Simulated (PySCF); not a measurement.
# Finite-field polarisability of F²⁺ (fluorine, charge +2)

[He] 2s2 2p3, high-spin 4S determinant. Calculation: PySCF 2.14, in aug-cc-pVTZ (5s4p3d2f, 46 functions); the non-relativistic Hamiltonian (point nucleus). Frozen: 1s2. Energy changes in a uniform field (μhartree):

```
axis  F (au)        HF       MP2      CCSD   CCSD(T)
   x   0.013  -107.507  -103.406  -103.317  -103.317
   x   0.026  -430.020  -413.634  -413.277  -413.277
```

Q: Derive α along x at CCSD(T) from the two fields.

A: With ΔE = −αF²/2 − γF⁴/24, α = −(16 ΔE(F) − ΔE(2F))/(6F²) = 1.223 bohr³.

Q: And the mean polarisability at each level?

A: HF 1.272, MP2 1.224, CCSD 1.223, CCSD(T) 1.223 bohr³.
